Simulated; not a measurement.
Fractional charge and spin in the 7s shell of dubnium: the spin-up occupation runs from 0 to 1 and the spin-down occupation from 0 to 1; the fullest corner is Db+, [Rn] 5f14 6d(up 1, down 1) 7s(up 1, down 1). All-electron calculation, scalar-relativistic Kohn-Sham, PBE, spin-polarised, spherical densities, finite nucleus; Fermi nuclear charge, rms radius of each element as measured or else 0.836 A^(1/3) + 0.57 fm. Program: a radial shooting solver on a logarithmic mesh with Libxc functionals. Energy (eV) above the fullest corner. The planes named below are the two flat planes that join the four corners, with an edge along up + down = one added electron.

down \ up       0    0.25     0.5    0.75       1
0          41.451  34.579  28.174  22.232  16.746
0.25       34.579  28.229  22.339  16.903  11.914
0.5        28.174  22.339  16.955  12.017   7.518
0.75       22.232  16.903  12.017   7.567   3.548
1          16.746  11.914   7.518   3.548   0.000

Corners above the fullest one (they belong to Db2+ and the next ion): (up 1, down 0) 16.746 eV, (up 0, down 1) 16.746 eV, (up 0, down 0) 41.451 eV. With half an added electron in each spin the energy lies 0.210 eV from the planes, and with half an added electron in spin up alone -0.924 eV. The planes are only a guide here: the flat-plane condition holds for ground states with one frontier orbital, while this shell lies below other occupied shells, so the corners above the fullest one are inner-hole states and not the ground states of those ions.

Cost: 15 timed runs behind this took 0.39 to 0.41 s of wall time each (median 0.39 s), on one thread (processor not recorded).
